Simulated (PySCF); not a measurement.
C₇H₁₁NSi.
Numbering: `[CH3:1][CH2:2][C:3]1=[CH:4][C@H:5]([SiH2:6][C:7]#[N:8])[CH2:9]1`

NICS is the negative of the GIAO shielding at a point without a nucleus: at the ring centre (0) and 1 Å above and below it (1); zz is the component along the ring normal. Level: GIAO PBE0/pcSseg-1 (PySCF, non-relativistic, gas phase) on the GFN2-xTB geometry, one conformer.

Ring bond lengths (Å), with Mayer bond orders in brackets: C3–C4 1.333 (1.75), C4–C5 1.506 (1.02), C5–C9 1.557 (1.03), C9–C3 1.507 (1.05).

Question: Give the NICS values of each ring in ppm.

Answer: 
```
       ring                                                    type  NICS(0)  NICS(1), two faces  NICS(1)zz, two faces  rms pucker (Å)  centre to ring atoms, mean (Å)
C3–C4–C5–C9  4-membered carbocycle; formal bonds 1 double, 3 single     -0.5         -1.9 / -3.1           -0.8 / -0.1            0.01                            1.04
```

Question: What do they say, and how far can they be read as aromaticity?

Answer: 
- C3–C4–C5–C9: mean NICS(1)zz -0.5 ppm, near zero. C5, C9 have four or more neighbours; no verdict on aromaticity is drawn.

Question: What is the mean of the two in-plane components of NICS at the first NICS(1) probe listed for ring C3–C4–C5–C9, 1 Å off the ring?

Answer: The isotropic value is a third of the trace: (3 × -1.9 − (-0.8))/2 = -2.4 ppm.

Shape of the structure used: `[CH3:1][CH2:2][C:3]1=[CH:4][C@H:5]([SiH2:6][C:7]#[N:8])[CH2:9]1`: C1–C2–C3–C4 106°, C4–C5–Si6–C7 -171°.

The PBE0/pcSseg-1 NMR shielding run behind this (20 atoms in its input) took 58 s of wall time on one thread of Arm Neoverse V1, with a peak memory of 1 GiB. The host was shared with other jobs.
